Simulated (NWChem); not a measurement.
```tsv
	SMILES	formula	geometry optimised at
A	[OH2]->[CuH]	CuH3O	PBE0/def2-SVP
B	O[Si](F)(Cl)Cl	SiHOCl2F	PBE-D3(BJ)/def2-SVP
C	C=[CH][InH][Cl]	C2H4ClIn	PBE0/def2-SVP
D	[OH][In]([OH])[SH]	InH3SO2	PBE0/def2-SVP
```

Question: Rank by dipole moment, lowest first, as NWChem gives it at KT2/def2-SVP; def2 core potentials past Kr. Flexible species stand in one conformer each, which need not be the lowest.

Answer: D (0.54 D), B (1.78 D), C (2.92 D), A (5.67 D)
